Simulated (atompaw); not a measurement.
Pseudopotential generation for francium: PAW (atompaw), LDA (PW92), scalar-relativistic.

Input for atompaw 4.2.0.5:

```
Fr 87
LDA-PW scalarrelativistic loggrid 2001 logderivrange -4 5 226
7 7 6 4 0 0
7 0 0
7 1 1
6 2 0
0 0 0
c
c
c
c
c
v
v
c
c
c
c
v
v
c
c
c
v
c
2
3.00 2.50 2.50 2.05
n
n
y
1.8
n
custom rrkj gramschmidtortho sinc
3 0 troulliermartins
2.45
3.00
3.00
3.00
3.00
3.00
PWSCFOUT
UPFDX 0.0125d0 UPFXMIN -7.d0 UPFZMESH 87.d0
END
```

Command:

```bash
atompaw < Fr.input > Fr.log
```

Resulting log (summary file):

```
Completed calculations for Fr (AE)

 Exchange-correlation type: LDA, Perdew-Wang correlation

 Radial integration grid is logarithmic
 r0 =   7.9439872E-05 h =   6.9112689E-03   n =      2001 rmax =   8.0000000E+01

 Scalar relativistic calculation

 AEatom converged in  37 iterations
   nz     =  87.00
   delta  =       8.342224563542E-14

 All Electron Orbital energies:
  n  l      occupancy      energy
  1  0      2.0000000E+00 -7.4486950E+03
  2  0      2.0000000E+00 -1.3628267E+03
  3  0      2.0000000E+00 -3.3622526E+02
  4  0      2.0000000E+00 -8.1366637E+01
  5  0      2.0000000E+00 -1.6421775E+01
  6  0      2.0000000E+00 -2.2189713E+00
  7  0      0.0000000E+00 -2.2812118E-01
  2  1      6.0000000E+00 -1.1519602E+03
  3  1      6.0000000E+00 -2.7683213E+02
  4  1      6.0000000E+00 -6.1931779E+01
  5  1      6.0000000E+00 -1.0662281E+01
  6  1      6.0000000E+00 -1.0127184E+00
  7  1      1.0000000E+00 -9.5571084E-02
  3  2      1.0000000E+01 -2.2089304E+02
  4  2      1.0000000E+01 -4.0913386E+01
  5  2      1.0000000E+01 -4.3512280E+00
  6  2      0.0000000E+00 -8.2489198E-02
  4  3      1.4000000E+01 -1.8080468E+01

 Total energy
   Total                    :   -48492.06546990714560

 ---
 Completed calculations for Fr (SC)

 Exchange-correlation type: LDA, Perdew-Wang correlation

 Radial integration grid is logarithmic
 r0 =   7.9439872E-05 h =   6.9112689E-03   n =      2001 rmax =   8.0000000E+01

 Scalar relativistic calculation

 SCatom converged in   4 iterations
   nz     =  87.00
   delta  =       1.769779860605E-14

 Valence Electron Orbital energies:
  n  l      occupancy      energy
   6  0      2.0000000E+00 -2.2189713E+00
   7  0      0.0000000E+00 -2.2812118E-01
   6  1      6.0000000E+00 -1.0127184E+00
   7  1      1.0000000E+00 -9.5571085E-02
   6  2      0.0000000E+00 -8.2489197E-02

 Total energy
   Total                    :   -48492.06546996086399
   Valence                  :     -860.41417737913457

 PAW parameters:
       lmax =            2
         rc =    3.0016088881595420
        irc =         1526
   rc_shape =    2.5079112618573793
    rc_vloc =    2.5079112618573793
    rc_core =    2.0524134897988366
   Vloc: Norm-conserving Troullier-Martins with l= 3;e=   0.0000E+00
   Projector type: RRKJ pseudization + Gram-Schmidt ortho.
   Sinc^2 compensation charge shape zeroed at   2.5079E+00

 Number of basis functions     6
 No.   n  nodes  l      Energy         Cp coeff         Occ
  1    6    5    0   -0.2218971E+01  0.1000000E+01  0.2000000E+01
  2    7    6    0   -0.2281212E+00 -0.1135533E-01  0.0000000E+00
  3    6    4    1   -0.1012718E+01  0.1000000E+01  0.6000000E+01
  4    7    5    1   -0.9557108E-01 -0.2260349E-01  0.1000000E+01
  5    6    3    2   -0.8248920E-01  0.1000000E+01  0.0000000E+00
  6  999    4    2    0.1800000E+01  0.5203627E-01  0.0000000E+00

 Eigenvalues of overlap operator (in the basis of projectors):
    1        4.61735601E-04
    2        6.27419982E-02
    3        3.28754770E-01
    4        5.76611689E+00
    5        1.72702201E+01
    6        1.90356619E+01

 Orbital leakage outside PAW augmentation regions
   orb  is_core?  %out_of_sphere
   1 0    T           0.00
   2 0    T           0.00
   3 0    T          -0.00
   4 0    T           0.00
   5 0    T           0.00
   6 0    F           3.14
   7 0    F          91.98
   2 1    T           0.00
   3 1    T           0.00
   4 1    T           0.00
   5 1    T           0.00
   6 1    F          15.73
   7 1    F          97.48
   3 2    T           0.00
   4 2    T           0.00
   5 2    T           0.03
   6 2    F          84.53
   4 3    T           0.00

 Summary of PAW energies
   Total valence energy     :   -860.41418420606908
   Smooth energy            :    -10.37876854628266
   One center               :   -850.03541565978639
   Smooth kinetic           :     12.27374180870382
   Vloc energy              :    -21.18400062641089
   Smooth exch-corr         :    -12.37656372632603
   One-center xc            :   -818.43095068752427
```

Note: ghost state, extra bound levels that the all-electron valence spectrum of the same l lacks: s at -54.9 eV. A true bound ghost makes a file unfit for plane-wave use.

The run took about 14 s on one core of a shared server CPU.
